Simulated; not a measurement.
Reactions of C3H8GeO2 (`CC(C)[O][Ge][OH]`).

Program: an electronic-structure code. Geometries: PBE0-D4/def2-TZVP. ΔE: electronic, gas phase. CCSD(T)/CBS adds triple-zeta CCSD(T) − MP2 to the extrapolated MP2 energy (def2 sets, frozen cores). This one scheme is used for every species, atoms too. DFT in def2-TZVPP. Open shells (•) are unrestricted, without spin–orbit coupling. Spin–orbit coupling would lower the free atoms: a little for C, O; clearly for Ge. Bonds to Ga, Ge, Mg are less sure, by a few kJ/mol each and by 10 to 20 or more in all where they break to atoms, as the def2 sets lack core-valence functions. Scalar relativity is left out up to krypton. One conformer a species, not always the lowest.

```json
{"reaction": "`CC(C)[O][Ge][OH]` + HCl → `CC(C)[O][Ge][Cl]` + H₂O", "B2PLYP (kcal/mol)": "-8.9", "ωB97M-V (kcal/mol)": "-9.3", "r2SCAN-D4 (kcal/mol)": "-9.2", "CCSD(T)/CBS(def2) (kcal/mol)": "-9.5"}
{"reaction": "`CC(C)[O][Ge][OH]` + `[OH][Ge][Cl]` → `[OH][Ge][OH]` + `CC(C)[O][Ge][Cl]`", "B2PLYP (kcal/mol)": "2.0", "ωB97M-V (kcal/mol)": "2.0", "r2SCAN-D4 (kcal/mol)": "2.6", "CCSD(T)/CBS(def2) (kcal/mol)": "2.1"}
{"reaction": "`CC(C)[O][Ge][OH]` + H–F → `CC(C)[O][Ge][F]` + H₂O", "B2PLYP (kcal/mol)": "-9.3", "ωB97M-V (kcal/mol)": "-9.7", "r2SCAN-D4 (kcal/mol)": "-9.0", "CCSD(T)/CBS(def2) (kcal/mol)": "-8.0"}
{"reaction": "`CC(C)[O][Ge][OH]` → 3 C• + Ge• + 8 H• + 2 O•", "B2PLYP (kcal/mol)": "1289.3", "ωB97M-V (kcal/mol)": "1304.7", "r2SCAN-D4 (kcal/mol)": "1305.9", "CCSD(T)/CBS(def2) (kcal/mol)": "1306.0"}
{"reaction": "`CC(C)[O][Ge][OH]` + `[OH][GaH][F]` → `CC(C)[O][GaH][F]` + `[OH][Ge][OH]`", "B2PLYP (kcal/mol)": "0.0", "ωB97M-V (kcal/mol)": "-0.6", "r2SCAN-D4 (kcal/mol)": "0.2", "CCSD(T)/CBS(def2) (kcal/mol)": "0.3"}
{"reaction": "`CC(C)[O][Ge][OH]` + `[F][MgH]` → `C[CH](C)[Mg][F]` + `[OH][Ge][OH]`", "B2PLYP (kcal/mol)": "-5.3", "ωB97M-V (kcal/mol)": "-3.8", "r2SCAN-D4 (kcal/mol)": "-2.9", "CCSD(T)/CBS(def2) (kcal/mol)": "-5.0"}
{"reaction": "`CC(C)[O][Ge][OH]` + `CNBCl` → `CC(C)[O][Ge][Cl]` + `CNBO`", "B2PLYP (kcal/mol)": "-14.7", "ωB97M-V (kcal/mol)": "-14.9", "r2SCAN-D4 (kcal/mol)": "-14.5", "CCSD(T)/CBS(def2) (kcal/mol)": "-13.9"}
{"reaction": "`CC(C)[O][Ge][OH]` → `[OH][Ge][OH]` + `C=CC`", "B2PLYP (kcal/mol)": "14.7", "ωB97M-V (kcal/mol)": "18.1", "r2SCAN-D4 (kcal/mol)": "19.8", "CCSD(T)/CBS(def2) (kcal/mol)": "17.6"}
{"reaction": "`CC(C)[O][Ge][OH]` → `[OH][GeH]` + `CC(C)=O`", "B2PLYP (kcal/mol)": "39.9", "ωB97M-V (kcal/mol)": "42.4", "r2SCAN-D4 (kcal/mol)": "43.2", "CCSD(T)/CBS(def2) (kcal/mol)": "44.1"}
```

Largest T1 diagnostic: 0.016, for `[OH][GeH]`.

Wall-clock times of runs on species here (2 to 14 atoms): PBE0-D4/def2-TZVPP single point (17 runs), 0.15 to 4.7 s each on 2 to 4 threads, plus one NVIDIA H100 GPU for 4 of the runs; B97M-V/def2-TZVPP single point (13 runs), 0.45 to 11 s each on 2 to 4 threads; CCSD(T)/def2-TZVPP single point (17 runs), 0.25 s to 4.7 min each on 2 to 4 threads, plus one NVIDIA H100 GPU for 4 of the runs; PBE0-D4/def2-TZVP vibrational analysis (13 runs), 0.8 s to 2.8 min each on 2 to 4 threads. They ran on various AMD EPYC and Arm Neoverse processors (where recorded). Some hosts and some GPUs were shared, so the times are rough. The program was a development build.
